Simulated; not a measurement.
The same substitution along the group B, Al, In.

Calculated with an electronic-structure code (gas phase, PBE0-D4/def2-TZVP geometries, no zero-point term in ΔE). CCSD(T)/CBS is the MP2 limit (def2-TZVPP, def2-QZVPP) plus CCSD(T) − MP2 in def2-TZVPP, frozen cores. This one scheme is used for every species. Functionals use def2-TZVPP. Elements past krypton have def2 core potentials. For In, Se outer-core shells are correlated without core-valence functions, which leaves a few kJ/mol of doubt a bond. Scalar relativity is left out up to krypton. Each species was taken in one conformer, which may not be the lowest.

```tsv
reaction	MP2/CBS(def2) (kcal/mol)	ωB97M-V (kcal/mol)
`CCBO` + `C[SeH]` → `CC[Se]C` + `BO`	7.0	9.6
`C[CH2][AlH][OH]` + `C[SeH]` → `CC[Se]C` + `[OH][AlH2]`	4.7	6.8
`C[CH2][InH][OH]` + `C[SeH]` → `CC[Se]C` + `[OH][InH2]`	3.0	1.7
```

Task: Give the CCSD(T)/CBS values in the same order. (Estimate.)

Result: the program gave: 8.3, 5.6, 2.8 kcal/mol.

Largest T1 diagnostic: 0.017, for `[OH][InH2]`.

Wall times of runs on species here: PBE0-D4/def2-TZVP vibrational analysis (8 runs), 13 s to 4 min each. They ran on 2 to 4 threads of various AMD EPYC, Arm Neoverse and Intel Xeon processors (where recorded). Some shared hosts; development build.
